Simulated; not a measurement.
System: C4, net charge 0, triplet state. 
Coordinates optimised at B3LYP-D3(BJ)/def2-TZVP:
```xyz
4

C      0.0000     0.0000    -1.9483
C      0.0000     0.0000    -0.6434
C      0.0000     0.0000     0.6434
C      0.0000     0.0000     1.9483
```
Charge 0, spin multiplicity 3.

Parts of the frozen-core correlation energy in 6-31G* (hartree). Frozen orbitals: 4; correlated occupied orbitals by spin: 9 and 7; virtual: 47 and 49.

The UHF reference is spin-contaminated (<S^2> 0.23 over the pure value in the largest basis).  The program attaches cautions to coupled-cluster runs of this state: large difference.

| term | value |
|---|---|
| reference (HF) | -151.18346 |
| MP2 opposite-spin | -0.29179 |
| MP2 same-spin | … |
| CCSD correlation | … |
| (T) | … |
| T1 diagnostic | 0.033 |
| largest doubles amplitude | 0.084 |
| <S^2> of the reference | 2.206 |

**Question.** Complete the blanks.

**Answer.** 
- MP2 same-spin, value: -0.11607
- CCSD correlation, value: -0.44764
- (T), value: -0.02572
